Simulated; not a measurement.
Species: C₈H₈GeS, SMILES `C1=[CH][GeH2][C](c2cccs2)=C1` with one electron removed (charge 1, multiplicity 2).

Give a relaxed geometry from PBE0-D3(BJ)/def2-SVP run with an electronic-structure code.

This is not unique; one that fits is the end point of this relaxation, one of several conformers (outside a Z-matrix the atoms follow the SMILES, hydrogens last).
Cartesian coordinates (Å) in one orientation:
```xyz
18

C     -2.788     0.794     0.131
C     -3.137    -0.369    -0.514
Ge    -1.526    -1.341    -1.015
C     -0.478     0.127    -0.188
C      0.911     0.246    -0.095
C      1.881    -0.666    -0.576
C      3.185    -0.262    -0.328
C      3.234     0.961     0.345
S      1.706     1.615     0.673
C     -1.399     1.063     0.307
H     -3.531     1.505     0.506
H     -4.181    -0.644    -0.686
H     -1.330    -2.665    -0.277
H     -1.285    -1.434    -2.521
H      1.610    -1.591    -1.089
H      4.078    -0.818    -0.615
H      4.132     1.498     0.658
H     -1.081     1.980     0.817
```
